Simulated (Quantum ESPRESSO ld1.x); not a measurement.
Results of a calculation; reference values are marked as such.
No2+, configuration [Rn] 5f13 6f1 (not the ground configuration).

Code: ld1.x of Quantum ESPRESSO 7.5. Model: Dirac Kohn-Sham, Engel-Vosko exchange with Perdew-Wang LDA correlation, spin-unpolarised, spherical densities, point nucleus; open shells fill j = l - 1/2 first.

Energy parts (eV):
total: -1001805
kinetic: 1321067
electron-nucleus: -2672182
Hartree: 365321
exchange-correlation: -16011

Orbitals (lengths in bohr, moments of r in powers of bohr; <r^-3> diverges for s and p1/2; r(max) is where P^2 peaks; r(90%) holds 90 % of the orbital's charge):
1s1/2: occ. 2; eigenvalue (eV) -150034; <r^2> 0.0001915; r(90%) 0.0217; r(max) 0.006591
2s1/2: occ. 2; eigenvalue (eV) -29205.8; <r^2> 0.002773; r(90%) 0.0762; r(max) 0.04100
2p1/2: occ. 2; eigenvalue (eV) -28217.8; <r^2> 0.001865; r(90%) 0.0654; r(max) 0.02830
2p3/2: occ. 4; eigenvalue (eV) -21721.8; <r^-3> 51720; <r^2> 0.003021; r(90%) 0.0810; r(max) 0.03865
3s1/2: occ. 2; eigenvalue (eV) -7620.35; <r^2> 0.01808; r(90%) 0.185; r(max) 0.1167
3p1/2: occ. 2; eigenvalue (eV) -7178.42; <r^2> 0.01608; r(90%) 0.178; r(max) 0.1074
3p3/2: occ. 4; eigenvalue (eV) -5641.09; <r^-3> 13440; <r^2> 0.02210; r(90%) 0.207; r(max) 0.1276
3d3/2: occ. 4; eigenvalue (eV) -4985.37; <r^-3> 2417; <r^2> 0.01636; r(90%) 0.184; r(max) 0.09732
3d5/2: occ. 6; eigenvalue (eV) -4695.52; <r^-3> 1738; <r^2> 0.01792; r(90%) 0.191; r(max) 0.1025
4s1/2: occ. 2; eigenvalue (eV) -2069.09; <r^2> 0.08217; r(90%) 0.386; r(max) 0.2587
4p1/2: occ. 2; eigenvalue (eV) -1865.46; <r^2> 0.08104; r(90%) 0.387; r(max) 0.2540
4p3/2: occ. 4; eigenvalue (eV) -1444.39; <r^-3> 3756; <r^2> 0.1063; r(90%) 0.441; r(max) 0.2920
4d3/2: occ. 4; eigenvalue (eV) -1134.78; <r^-3> 648.2; <r^2> 0.1030; r(90%) 0.442; r(max) 0.2784
4d5/2: occ. 6; eigenvalue (eV) -1061.10; <r^-3> 451.7; <r^2> 0.1106; r(90%) 0.457; r(max) 0.2888
4f5/2: occ. 6; eigenvalue (eV) -653.209; <r^-3> 118.3; <r^2> 0.09896; r(90%) 0.448; r(max) 0.2401
4f7/2: occ. 8; eigenvalue (eV) -632.495; <r^-3> 109.0; <r^2> 0.1024; r(90%) 0.455; r(max) 0.2445
5s1/2: occ. 2; eigenvalue (eV) -497.149; <r^2> 0.3331; r(90%) 0.769; r(max) 0.5244
5p1/2: occ. 2; eigenvalue (eV) -412.745; <r^2> 0.3543; r(90%) 0.797; r(max) 0.5346
5p3/2: occ. 4; eigenvalue (eV) -302.313; <r^-3> 977.8; <r^2> 0.4653; r(90%) 0.914; r(max) 0.6095
5d3/2: occ. 4; eigenvalue (eV) -181.679; <r^-3> 145.8; <r^2> 0.5566; r(90%) 1.02; r(max) 0.6423
5d5/2: occ. 6; eigenvalue (eV) -165.477; <r^-3> 99.47; <r^2> 0.6014; r(90%) 1.06; r(max) 0.6653
6s1/2: occ. 2; eigenvalue (eV) -88.2527; <r^2> 1.591; r(90%) 1.69; r(max) 1.093
6p1/2: occ. 2; eigenvalue (eV) -62.6822; <r^2> 1.959; r(90%) 1.90; r(max) 1.180
6p3/2: occ. 4; eigenvalue (eV) -45.0172; <r^-3> 144.5; <r^2> 2.825; r(90%) 2.29; r(max) 1.393
5f5/2: occ. 6; eigenvalue (eV) -32.2235; <r^-3> 14.79; <r^2> 1.195; r(90%) 1.57; r(max) 0.7735
5f7/2: occ. 7; eigenvalue (eV) -29.7654; <r^-3> 13.17; <r^2> 1.279; r(90%) 1.63; r(max) 0.7900
7s1/2: occ. 0; eigenvalue (eV) -20.9082; <r^2> 9.831; r(90%) 4.22; r(max) 2.722
6d3/2: occ. 0; eigenvalue (eV) -19.2089; <r^-3> 10.10; <r^2> 6.213; r(90%) 3.51; r(max) 1.861
6d5/2: occ. 0; eigenvalue (eV) -18.1304; <r^-3> 6.491; <r^2> 6.900; r(90%) 3.69; r(max) 1.976
6f5/2: occ. 1; eigenvalue (eV) -6.4887; <r^-3> 0.1922; <r^2> 35.84; r(90%) 8.36; r(max) 4.938
6f7/2: occ. 0; eigenvalue (eV) -6.4560; <r^-3> 0.1951; <r^2> 36.41; r(90%) 8.42; r(max) 4.964

The highest occupied level is 6f5/2 at -6.489 eV. The configuration is held as typed, so some empty levels lie below it. The density falls to 0.001 e/bohr^3 at r = 3.98 bohr.

The run behind this took 1.3 s of wall time on one thread of Intel Xeon at 2.6 GHz. The host was shared, so the time is rough.
